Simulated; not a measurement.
Results of a calculation; reference values are marked as such.
All-electron atom: Ga3.5+ in [Ar] 3d(up 4.75, down 4.75) (fractional occupations, a model configuration).

Level of theory: non-relativistic Kohn-Sham, r2SCAN, spin-polarised, spherical densities, point nucleus; meta-GGA in the generalised Kohn-Sham scheme (a radial shooting solver on a logarithmic mesh with Libxc functionals).

Energy parts (eV):
| part | energy |
|---|---|
| total | -52291.023 |
| kinetic | 52258.155 |
| electron-nucleus | -123937.163 |
| Hartree | 21397.640 |
| exchange-correlation | -2009.654 |

Orbitals (lengths in bohr, moments of r in powers of bohr; r(90%) holds 90 % of the orbital's charge):
orbital	occ.	eigenvalue (eV)	<r>	r(90%)
1s	2	-10166.90	0.04944	0.0880
2s	2	-1289.321	0.2212	0.342
2p	6	-1145.604	0.1922	0.313
3s	2	-193.1205	0.6592	0.985
3p	6	-145.7545	0.6789	1.04
3d	9.5	-64.6516	0.7583	1.28

The highest occupied level is 3d at -64.652 eV. The electron density at the nucleus is 2.039e+04 e/bohr^3. Summed over all electrons, <r^2> = 11.54 bohr^2, which gives a Langevin (diamagnetic) susceptibility term of -9.14 x 10^-6 cm^3/mol. The density falls to 0.001 e/bohr^3 at r = 2.45 bohr.

Timing: the run behind this needed 0.18 s of wall time on one thread (processor not recorded).
